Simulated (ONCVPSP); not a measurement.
# Pseudopotential generation for vanadium: ONCV, LDA (Perdew-Wang 92), fully relativistic.

- Element: V (Z = 23)
- Generator: ONCVPSP 4.0.1
- Type: optimised norm-conserving Vanderbilt (ONCV)
- Functional: LDA (Perdew-Wang 92)
- Relativity: fully relativistic
- Frozen core: [Ne]
- Valence charge: 13
- Reference configuration: 3s2 3p6 3d3 (charge +2)
- Partial waves: 3s: rc 1.00 bohr, ncon 3, nbas 8, qcut 5 1/bohr, 2 projectors, debl 3 Ha; 3p: rc 1.25 bohr, ncon 5, nbas 8, qcut 9 1/bohr, 2 projectors, debl 3 Ha; 3d: rc 1.35 bohr, ncon 3, nbas 7, qcut 12.2 1/bohr, 1 projector
- Local potential: polynomial inside 1.00 bohr (lpopt 5, dvloc0 0 Ha)
- Core correction: none

Open shells are filled in proportion to 2j + 1.

In the s channel the program set the typed energies aside and used -3.177, 0.250 Ha.

All-electron outer shells of the reference configuration (LDA (PZ), scalar-relativistic, ld1.x):

```csv
shell,level (eV),outermost node (bohr),outermost maximum (bohr)
3s,-86.45,0.38,0.82
3p,-60.57,0.35,0.84
3d,-21.59,–,0.88
```

Results:

| Property | Result |
| --- | --- |
| Ghost test | no bound ghost flagged; no localised positive-energy state flagged |
| Largest excitation error | +18 meV (all-electron minus pseudo) for 3s2 3p6 3d2, out of 4 test configurations |

Generation and tests took about 3.7 s on one core of a shared server CPU.
